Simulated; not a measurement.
Species: I XII. Configuration: [Kr] 4d6. Method: scalar-relativistic Kohn-Sham, PBE, spin-polarised, spherical densities, finite nucleus; open shells are filled with parallel spins first (spin-orbit coupling, left out, can overturn this in heavy ions); Fermi nuclear charge, rms radius 4.75 fm; computed with a radial shooting solver on a logarithmic mesh with Libxc functionals.

Normalised radial functions P(r) = r R(r), r in bohr:

```
   r/bohr * 3d down, o 4s up, + 4d down (the largest magnitude, 1.9, reaches the edge; | marks zero, & curves that meet)
 0.002603                             & o
 0.003362                             &  o
 0.004309                             &  o
 0.005566                             &   o
 0.007132                             &   o
 0.009213                             &   o
   0.0119                             &    o
  0.01525                             &    o
   0.0197                             &   o
  0.02525                             +* o
  0.03261                             o&
  0.04179                           o |+ *
  0.05398                        o    | + *
  0.06917                      o      |  +   *
  0.08936                      o      |    +     *
   0.1154                         o   |      +         *
   0.1479                             | o      +            *
   0.1911                             |        o+               *
   0.2448                             |       +  o               *
   0.3163                             |  +   o                *
   0.4053                        +o   |                 *
   0.5236             o  +            |         *
   0.6709         o  +                |    *
   0.8667            +o               |*
    1.119                 +  o        *
    1.435                       +  o  *
    1.853                           +o*
    2.375                             &
```

3d down: eigenvalue -814.63 eV, 0 radial nodes, <r> = 0.287 bohr, 90 % of the charge inside 0.451 bohr. 4s up: eigenvalue -378.02 eV, 3 radial nodes at r = 0.0339, 0.135, 0.370 bohr, <r> = 0.717 bohr, 90 % of the charge inside 1.03 bohr. 4d down: eigenvalue -235.48 eV, 1 radial node at r = 0.349 bohr, <r> = 0.825 bohr, 90 % of the charge inside 1.22 bohr.

Cost: the run behind this took 0.17 s on one thread (processor not recorded).
